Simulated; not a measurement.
Cm8+, configuration [Hg] 5f5 6p3. Method: non-relativistic Kohn-Sham, PBE, spin-polarised, spherical densities, point nucleus; open shells are filled with parallel spins first (spin-orbit coupling, left out, can overturn this in heavy ions); relativity is left out, which matters for an element this heavy; computed with a radial shooting solver on a logarithmic mesh with Libxc functionals.

Unscreened Slater integrals over Kohn-Sham orbitals (hartree). They are taken over the spin-up orbitals.

integral      value
F0(6p,6p)   0.58512
F2(6p,6p)   0.32507
F0(6p,5f)   0.67405
F2(6p,5f)   0.28520
G2(6p,5f)   0.14154
G4(6p,5f)   0.11429
F0(6p,6s)   0.60432
G1(6p,6s)   0.42211
F0(6p,5d)   0.70519
F2(6p,5d)   0.24337
G1(6p,5d)  0.064379
G3(6p,5d)  0.065597
F0(5f,5f)   0.89894
F2(5f,5f)   0.46254
F4(5f,5f)   0.30769
F6(5f,5f)   0.22804
F0(5f,6s)   0.70934
G3(5f,6s)   0.15305
F0(5f,5d)   0.99339
F2(5f,5d)   0.50128
F4(5f,5d)   0.33231
G1(5f,5d)   0.61591
G3(5f,5d)   0.38567
G5(5f,5d)   0.27708
F0(6s,6s)   0.62645
F0(6s,5d)   0.74589
G2(6s,5d)  0.083999
F0(5d,5d)    1.1287
F2(5d,5d)   0.60060
F4(5d,5d)   0.41104

Derived for the open shells (J is the average intra-shell exchange parameter used in DFT+U). 5f: F4/F2 = 0.665, F6/F2 = 0.493, J = (286 F2 + 195 F4 + 250 F6)/6435 = 0.03874 hartree. 6p: J = F2/5 = 0.06501 hartree.

Timing: the calculation behind this needed 0.28 s on one thread (processor not recorded).
